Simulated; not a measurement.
Species: the iridium ion Ir19+. Configuration: [Kr] 4d10 4f11 5s1 (not the ground configuration). Calculated with a radial shooting solver on a logarithmic mesh with Libxc functionals: scalar-relativistic Kohn-Sham, LDA (Slater exchange, VWN5 correlation), spin-polarised, spherical densities, point nucleus; open shells are filled with parallel spins first (spin-orbit coupling, left out, can overturn this in heavy ions).

Radial electron density D(r) = 4 pi r^2 rho(r):

```
   r/bohr * D(r) (the largest magnitude, 142, reaches the edge; | marks zero)
 0.002775 |              *
 0.003613 |                   *
 0.004705 |                         *
 0.006127 |                               *
 0.007914 |                                     *
  0.01031 |                                        *
  0.01342 |                                        *
  0.01747 |                                     *
  0.02275 |                                   *
  0.02963 |                                      *
  0.03858 |                                               *
  0.05023 |                                                      *
  0.06541 |                                                    *
  0.08449 |                                            *
     0.11 |                                           *
   0.1433 |                                                  *
   0.1865 |                                           *
   0.2429 |                            *
   0.3163 |                           *
   0.4118 |                              *
   0.5363 |                    *
   0.6983 |       *
    0.902 | *
    1.175 *
    1.529 *
    1.991 *
```

D(r) has 4 maxima, at r = 0.0117, 0.0540, 0.149, 0.389 bohr, and minima at 0.0226, 0.0968, 0.281 bohr, inside which lie 1.89, 11.06, 30.07 electrons.

Cost: the run behind this took 0.18 s (wall time) on one thread (processor not recorded).
